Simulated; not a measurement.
`CCB(N)Br` + `NCS` → `CCNCS` + `NBBr`  (substitution at a C–B bond)

Gas-phase electronic energies from the program, PBE0-D4/def2-TZVP geometries. CCSD(T)/CBS is the MP2 limit (def2-TZVPP, def2-QZVPP) plus CCSD(T) − MP2 in def2-TZVPP, frozen cores. DFT in def2-TZVPP. For Br outer-core shells are correlated without core-valence functions, which leaves a few kJ/mol of doubt a bond. Scalar relativity is left out up to krypton. Each species was taken in one conformer, which may not be the lowest.

```csv
level,ΔE (kJ/mol)
ωB97X-V,50.9
ωB97M-V,54.7
B2PLYP,51.8
MP2/def2-TZVPP,55.3
SCS-MP2/def2-TZVPP,51.8
CCSD/def2-TZVPP,53.0
HF/CBS(def2),48.6
CCSD/CBS(def2),56.0
```

(1) What does CCSD(T)/CBS give? (An estimate is asked.)

Largest T1 diagnostic among the species: 0.010.

## Answers

(1) The program gave: +55.7 kJ/mol. The listed levels differ from it by -4.8, -1.0, -3.9, -0.4, -3.9, -2.7, -7.1, 0.3 kJ/mol.

In def2-TZVPP, CCSD(T) changes the Hartree–Fock value by +4.2 kJ/mol (the triples alone add −0.3 kJ/mol) and MP2 changes it by +6.9 kJ/mol.

CCSD(T)/CBS has its own doubt, a few kJ/mol and more with outer-core shells, so smaller differences from it don't rank the levels.

Wall-clock times of runs on species here (6 to 14 atoms): PBE0-D4/def2-TZVPP single point (4 runs), 1.6 to 4.1 s each; CCSD(T)/def2-TZVPP single point (4 runs), 18 s to 6.1 min each. They ran on 2 to 4 threads of Arm Neoverse V1 or Arm Neoverse V2 (where recorded). Some hosts were shared, and the program was a development build.
